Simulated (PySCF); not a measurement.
The PySCF input for the 2-oxocyclopentyl radical with one C–H bond (C6–H13) stretched to twice its length:
```python
from pyscf import gto, scf, dft

mol = gto.Mole()
mol.atom = '''
    O    -1.825733   -0.649712    0.898800
    C    -0.773759   -0.313138    0.370829
    C     0.473073   -0.995444    0.423510
    C     1.516697   -0.299466   -0.343964
    C     0.933524    1.096905   -0.615623
    C    -0.581301    0.921051   -0.505040
    H     0.621675   -1.934753    0.925961
    H     2.474686   -0.273179    0.182130
    H     1.701931   -0.833568   -1.285817
    H     1.282223    1.788566    0.152385
    H     1.238137    1.488069   -1.584927
    H    -1.033182    0.718006   -1.478615
    H    -1.596703    2.649158    0.345456
'''
mol.basis = '6-31g**'
mol.charge = 0
mol.spin = 1
mol.verbose = 4
mol.build()

mf = dft.UKS(mol)
mf.xc = 'tpss'
mf = mf.density_fit(auxbasis='def2-universal-jkfit')
mf.kernel()
```

Q: Give the Mulliken (on the basis functions themselves) charges in atom order at the level DF-TPSS/6-31G** in PySCF.

A: O1 -0.40, C2 0.35, C3 -0.08, C4 -0.27, C5 -0.26, C6 -0.14, H7 0.14, H8 0.15, H9 0.15, H10 0.16, H11 0.13, H12 0.15, H13 -0.08

Q: What is the computed nuclear repulsion energy (DF-TPSS/6-31G**)?

A: 223.4069 Eh

Q: Predict the <S^2> from DF-TPSS/6-31G**.

A: 0.773

The charges and <S^2> belong to the state on which the SCF converged, at -269.8241 Eh. It isn't the lowest: the SCF passed through -269.8257 Eh on the way, so a lower solution exists, and its charges and <S^2> may differ.
